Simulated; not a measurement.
C8H5NO2Os⁻, that is OsCp(CO)2(CN) with one electron more. Total charge -1; doublet. Geometry PBE-D4/def2-SVP, that of the neutral singlet.

```
atom   x (Å)   y (Å)   z (Å)
 Os1   0.598   0.176  -0.235
  C2  -1.703   0.402  -0.254
  C3  -1.278   0.402   1.117
  C4  -0.672  -0.860   1.410
  C5  -0.721  -1.663   0.206
  C6  -1.357  -0.886  -0.814
  H7  -2.221   1.218  -0.770
  H8  -1.360   1.249   1.811
  H9  -0.260  -1.168   2.378
 H10  -0.364  -2.695   0.104
 H11  -1.566  -1.218  -1.839
 C12   1.139   0.704  -1.962
 O13   1.426   1.010  -3.047
 C14   2.307  -0.556   0.092
 O15   3.336  -1.049   0.316
 C16   1.219   1.947   0.497
 N17   1.476   2.988   0.988
```

In the def2 sets Os takes a core potential; there is no spin–orbit coupling. B3LYP takes the VWN-RPA correlation. Single mean-field runs in def2-TZVP are fitted with def2-universal-jkfit. At PBE-D4/def2-TZVP, revPBE-D4/def2-TZVP, r2SCAN-D4/def2-TZVP, B3LYP-D4/def2-TZVP and others the highest occupied level of the charge -1 doublet lies above zero (up to 2.47 eV). Energy differences put its binding near zero (-0.01 eV; vertical, against the charge 0 singlet, at revPBE-D4/def2-TZVP), which leaves it undecided.

Estimate the α-spin orbital energies around the gap (eV) with PBE-D4/def2-TZVP, revPBE-D4/def2-TZVP, r2SCAN-D4/def2-TZVP, B3LYP-D4/def2-TZVP, PBE0-D4/def2-TZVP.


| orbital | PBE-D4/def2-TZVP | revPBE-D4/def2-TZVP | r2SCAN-D4/def2-TZVP | B3LYP-D4/def2-TZVP | PBE0-D4/def2-TZVP |
| --- | --- | --- | --- | --- | --- |
| HOMO−5 | -3.46 | -3.37 | -3.72 | -4.42 | -4.70 |
| HOMO−4 | -3.11 | -3.02 | -3.38 | -4.15 | -4.40 |
| HOMO−3 | -2.20 | -2.11 | -2.41 | -3.13 | -3.37 |
| HOMO−2 | -1.65 | -1.56 | -1.84 | -2.53 | -2.74 |
| HOMO−1 | -1.49 | -1.39 | -1.67 | -2.36 | -2.57 |
| HOMO | 2.38 | 2.47 | 2.33 | 1.82 | 1.71 |
| LUMO | 2.63 | 2.74 | 2.81 | 3.30 | 3.53 |
| LUMO+1 | 2.94 | 3.05 | 3.15 | 3.65 | 3.88 |
| LUMO+2 | 3.03 | 3.14 | 3.22 | 3.72 | 3.98 |
| LUMO+3 | 3.20 | 3.29 | 3.52 | 3.76 | 3.99 |
| LUMO+4 | 3.71 | 3.81 | 3.88 | 4.28 | 4.55 |
| LUMO+5 | 3.72 | 3.82 | 4.16 | 4.36 | 4.62 |
| β HOMO | -1.40 | -1.31 | -1.57 | -2.27 | -2.47 |
| β LUMO | 2.73 | 2.83 | 2.95 | 3.43 | 3.70 |

Wall time of the runs with 17 atoms in the input: B3LYP-D4/def2-TZVP single point, 3.8 s; revPBE-D4/def2-TZVP single point, 4 s; PBE-D4/def2-TZVP single point, 6 s; r2SCAN-D4/def2-TZVP single point, 6 s; PBE0-D4/def2-TZVP single point, 7.5 s. They ran on one NVIDIA H100 GPU, with 2 threads of AMD EPYC 7R13. Launch command: `dft run in.yaml --threads 2 --pin off --events-out ev --progress --plain --max-ram 22528MiB --backend cuda --devices 0, --max-vram 18GiB`. The times give a sense of scale, and aren't a controlled comparison. The hosts and some GPUs were shared with other jobs. The program was a development build.
